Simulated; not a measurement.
Cr(CH)F3 (CHCrF3), relaxed as a singlet with RKS PBE0-D4/def2-SVP, starting from the GFN2-xTB geometry. Force threshold 0.02 eV/Å.

The restricted singlet is unstable towards broken spin symmetry at other levels; at PBE0-D4/def2-SVP this wasn't settled.

Start:

```csv
atom,x (Å),y (Å),z (Å)
Cr1,0.3025,0.3663,0.2867
C2,-0.6414,-0.7757,-0.6003
H3,-1.2245,-1.4797,-1.1611
F4,1.1001,1.2662,-0.9414
F5,1.3358,-0.6262,1.2382
F6,-0.8726,1.2491,1.1779
```

```tsv
step	energy (eV)	largest force component (eV/Å)	SCF passes
1	-37598.4869	6.057	34
2	-37598.8795	2.838	40
3	-37598.9663	1.070	39
4	-37598.9766	0.075	38
5	-37598.9767	0.007	31
```

Force components are those of the run's own axes.

End:

Cartesian coordinates in Å:
```
Cr 0.2676 0.3234 0.2526
C -0.5916 -0.7149 -0.5582
H -1.1913 -1.4395 -1.1242
F 1.0758 1.2375 -0.9315
F 1.3048 -0.6242 1.2102
F -0.8653 1.2177 1.1511
```

By distances, no bond broke or formed. The bond that changes most is Cr1–C2, from 1.73 to 1.57 Å (atoms count from 1).

No frequencies were taken in this run, so the end may be a saddle point.

It took 18 s on 4 threads of Intel Xeon on a shared host.
